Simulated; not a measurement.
Species: Al12Si, charge 0, multiplicity 1, gas phase. Level: PBE0-D3(BJ)/def2-SVPD // B3LYP-D3(BJ)/def2-SVP. The multiplicity was assumed; other spin states weren't computed. The geometry has Ih symmetry (within 0.05 Å) and had no frequency check at the DFT level, so a distortion to lower symmetry isn't ruled out. 1 Ha = 27.2114 eV.

```json
[
 {"state (all at the geometry of the parent)": "parent, N electrons", "total energy (Ha)": "-3196.50761"},
 {"state (all at the geometry of the parent)": "N − 1 electrons", "total energy (Ha)": "-3196.25014"},
 {"state (all at the geometry of the parent)": "N + 1 electrons", "total energy (Ha)": "-3196.56738"}
]
```

Task: Work out the vertical ionisation energy, the vertical electron affinity, and from them the chemical potential μ = −(IE + EA)/2, the hardness η = IE − EA and the electrophilicity μ²/(2η).

Result: IE = E(N − 1) − E(N) = 0.25747 Ha = 7.01 eV. EA = E(N) − E(N + 1) = 0.05977 Ha = 1.63 eV. Both are measured against an electron at rest far away. Fundamental gap IE − EA = 5.38 eV. μ = −(7.01 + 1.63)/2 = -4.32 eV. η = 5.38 eV. μ²/(2η) = 1.73 eV.
